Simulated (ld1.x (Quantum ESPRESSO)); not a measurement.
**V: PAW pseudisation with PW91, scalar-relativistic reference atom.**

ld1.x (Quantum ESPRESSO) 7.5 input, shortened:

```
&input
   title='V', zed=23., rel=1, dft='PW91', iswitch=3,
   config='[Ar] 3d2 4s0 4p0'
 /
 &inputp
   pseudotype=3, lpaw=.true., tm=.true., lloc=-1, rcloc=1.05,
   nlcc=.true., new_core_ps=.true., rcore=0.90,
   which_augfun='GAUSS', rmatch_augfun=1.00
 /
6
4S  1  0   0.00   0.00  1.75  2.40  0.0
4S  1  0   0.00  -1.25  1.75  2.40  0.0
4P  2  1   0.00   0.00  1.80  2.20  0.0
4P  2  1   0.00  -1.30  1.80  2.20  0.0
3D  3  2   2.00   0.00  1.15  1.35  0.0
3D  3  2   0.00   0.85  1.15  1.35  0.0
 &test
   configts(1)='3d2 4s0 4p0'
 /
```

All-electron outer shells of the reference configuration (PW91, scalar-relativistic, ld1.x):

| shell | level (eV) | outermost node (bohr) | outermost maximum (bohr) |
| --- | --- | --- | --- |
| 3p | -77.39 | 0.35 | 0.84 |
| 3d | -37.07 | – | 0.85 |
| 4s | -28.00 | 1.13 | 2.29 |
| 4p | -22.11 | 1.22 | 2.62 |

Question: Does the generator finish with these settings?

Answer: Yes, a potential is produced and its reference levels are reproduced.

Question: Estimate the cutoffs (Ry, on a coarse ladder) from which the occupation-weighted sum of valence levels, in a spherical-Bessel basis at the reference potential, stays within 10 and 1 mRy of its value at 400 Ry.

Answer: 50 Ry and 90 Ry.

Question: What does a ghost test show?

Answer: Ghost states, extra bound levels that the all-electron valence spectrum of the same l lacks: s at -300.2 eV, p at -75.4 eV. A true bound ghost makes a file unfit for plane-wave use.

Question: Is the overlap operator S = 1 + Σ q|β⟩⟨β| positive definite (Bessel basis up to 400 Ry)?

Answer: Yes: its lowest eigenvalue is 0.23 (s channel).

Test run stopped at test 1 of 7 (negative rho).

Timing: the calculation behind this took 2.7 s (wall time) on one thread (processor not recorded).
